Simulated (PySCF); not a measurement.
Ionisation of N-methyldiphenylamine

Molecule: N-methyldiphenylamine, `CN(c1ccccc1)c1ccccc1` (C13H13N). Non-hydrogen atoms are numbered in `[CH3:1][N:2]([c:3]1[cH:4][cH:5][cH:6][cH:7][cH:8]1)[c:9]1[cH:10][cH:11][cH:12][cH:13][cH:14]1`. These are map numbers, not IUPAC locants.

Level of theory: ωB97X-D3(BJ)/ma-def2-SVP single points in PySCF, grid level 2; every species was optimised with PBE0-D3(BJ)/def2-SVP. ωB97X-D3(BJ) is ωB97X-V with D3(BJ) in place of VV10. Thermal corrections: GFN2-xTB frequencies, unscaled, ideal gas at 298.15 K and 1 bar, quasi-RRHO entropy. These were taken at the GFN2-xTB minima.

Frontier levels of the parent: HOMO -7.66 eV, LUMO 1.35 eV.

Oxidation to the radical cation:
```
Vertical ionisation energy (electronic)              : 7.22 eV
Adiabatic ionisation energy (with zero-point energy) : 7.11 eV
Adiabatic, electronic part                           : 7.14 eV
Vertical gap at the product's structure              : 7.05 eV
Inner reorganisation energy (four-point)             : 174 meV
Relaxation of product / of parent                    : 83 / 90 meV
⟨S²⟩ of the product                                  : 0.802
Largest spin populations                             : N2 0.48, C6 0.23, C4 0.19, C8 0.16
Largest changes of atomic charge                     : N2 0.22, C6 0.10
Distances that move most (Å)                         : C1–N2 1.443 → 1.455; N2–C3 1.392 → 1.380; N2–C9 1.411 → 1.399; C7–C8 1.394 → 1.383
Potential in DMF                                     : 5.35 V absolute (solvation -21 → -190 kJ/mol)
```

Solvents are IEF-PCM continua (electrostatics only, gas-phase structures); absolute potentials refer to an electron at rest in vacuum.

Measured values (NIST Chemistry WebBook, evaluated or the median of agreeing entries): vertical ionisation energy 7.33 eV (computed 7.22, difference -0.11); adiabatic ionisation energy 6.94 eV (computed 7.11, difference 0.17).

Note: ma-def2-SVP is a small basis, whose errors can reach tens of kJ/mol.

Structures, frequencies and single points took 17 min of wall time on 1 thread of Arm Neoverse V2 (shared host), launched as `OMP_NUM_THREADS=1 python redox_run.py task.json out`.
